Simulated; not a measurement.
`F[SiH](F)C[O][AlH2]` + `BO` → `BOC[SiH](F)F` + `[OH][AlH2]`  (substitution at a C–O bond)

Calculated with an electronic-structure code (gas phase, PBE0-D4/def2-TZVP geometries, no zero-point term in ΔE). CCSD(T)/CBS adds triple-zeta CCSD(T) − MP2 to the extrapolated MP2 energy (def2 sets, frozen cores). This one scheme is used for every species. DFT in def2-TZVPP. One conformer a species, not always the lowest.

```csv
species,PBE energy (Eh)
`F[SiH](F)C[O][AlH2]`,-847.64515
`BO`,-101.81923
`BOC[SiH](F)F`,-630.15561
`[OH][AlH2]`,-319.31079
```

**Question.** Work out ΔE.

**Answer.** ΔE = (-630.15561) + (-319.31079) − (-847.64515) − (-101.81923) = -0.00202 Eh = -5.3 kJ/mol. CCSD(T)/CBS gives -7.3 kJ/mol.

Largest T1 diagnostic among the species: 0.014.

Wall times of runs on species here: CCSD(T)/def2-TZVPP single point (4 runs), 2.5 s to 5.3 min each. They ran on 2 to 4 threads of Arm Neoverse V2 or Intel Xeon Platinum 8488C (where recorded). Some shared hosts; development build.
